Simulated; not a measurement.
The numbers below are computed, except where a source is named.
Coulomb parameter of the 6d shell of the hassium ion Hs+ in the model configuration [Rn] 5f14 6d6 7s1, as a second difference U = [E(n + 1) + E(n - 1) - 2 E(n)] / (1)^2 with all orbitals relaxed. "Bare": the charge of the atom changes with n. "Screened": the 7s shell takes up the change at fixed total charge, which measures U(6d,6d) + U(7s,7s) - 2 U(6d,7s). Code: a radial shooting solver on a logarithmic mesh with Libxc functionals. Model: scalar-relativistic Kohn-Sham, r2SCAN, spin-unpolarised, spherical densities, finite nucleus; meta-GGA in the generalised Kohn-Sham scheme; Fermi nuclear charge, rms radius 5.97 fm (estimated from 0.836 A^(1/3) + 0.57 fm).

\begin{tabular}{lrr}
case & configuration & E - E(n) (eV) \\ \hline
start & [Rn] 5f14 6d6 7s1 & 0.000 \\
bare +1 & [Rn] 5f14 6d7 7s1 & -8.658 \\
bare -1 & [Rn] 5f14 6d5 7s1 & 18.030 \\
screened +1 & [Rn] 5f14 6d7 & 2.013 \\
screened -1 & [Rn] 5f14 6d5 7s2 & -1.764 \\
\end{tabular}

U(bare) = 9.372 eV, U(screened by 7s) = 0.249 eV, against the Slater integral F0(6d,6d) = 12.433 eV with frozen orbitals.

Timing: 5 timed runs behind this needed 0.13 to 0.14 s of wall time each (median 0.13 s), on one thread (processor not recorded).
